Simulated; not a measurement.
The numbers below are computed, except where a source is named.
The holmium ion Ho2+, 65 electrons, occupied as [Xe] 4f11.

Code: a radial shooting solver on a logarithmic mesh with Libxc functionals. Model: scalar-relativistic Kohn-Sham, LDA (Slater exchange, VWN5 correlation), spin-polarised, spherical densities, finite nucleus; open shells are filled with parallel spins first (spin-orbit coupling, left out, can overturn this in heavy ions); Fermi nuclear charge, rms radius 5.2022 fm.

Energy parts (Ry):
| part | energy |
|---|---|
| total | -25212.9883 |
| kinetic | 27255.4197 |
| electron-nucleus | -61731.8979 |
| Hartree | 9787.3663 |
| exchange-correlation | -523.8764 |

Orbitals (lengths in bohr, moments of r in powers of bohr):
| orbital | occ. | eigenvalue (Ry) | <1/r> |
|---|---|---|---|
| 1s down | 1 | -4075.591 | 75.97 |
| 1s up | 1 | -4075.591 | 75.97 |
| 2s up | 1 | -682.6833 | 17.67 |
| 2s down | 1 | -682.6793 | 17.67 |
| 2p up | 3 | -605.2718 | 16.38 |
| 2p down | 3 | -605.2688 | 16.38 |
| 3s up | 1 | -153.2743 | 6.507 |
| 3s down | 1 | -153.1818 | 6.510 |
| 3p up | 3 | -129.6091 | 6.093 |
| 3p down | 3 | -129.5173 | 6.095 |
| 3d up | 5 | -99.48049 | 5.779 |
| 3d down | 5 | -99.40888 | 5.782 |
| 4s up | 1 | -31.14400 | 2.751 |
| 4s down | 1 | -30.95349 | 2.750 |
| 4p up | 3 | -23.34955 | 2.519 |
| 4p down | 3 | -23.16201 | 2.518 |
| 4d up | 5 | -12.81192 | 2.223 |
| 4d down | 5 | -12.62894 | 2.221 |
| 5s up | 1 | -4.81307 | 1.044 |
| 5s down | 1 | -4.72309 | 1.036 |
| 5p up | 3 | -2.99444 | 0.8681 |
| 5p down | 3 | -2.92865 | 0.8591 |
| 4f up | 7 | -1.36366 | 1.615 |
| 4f down | 4 | -1.20612 | 1.590 |

The highest occupied level is 4f down at -16.410 eV. The electron density at the nucleus is 8.438e+05 e/bohr^3 (large components only). Spin moment in Bohr magnetons: 3.

The run behind this took 0.3 s of wall time on one thread (processor not recorded).
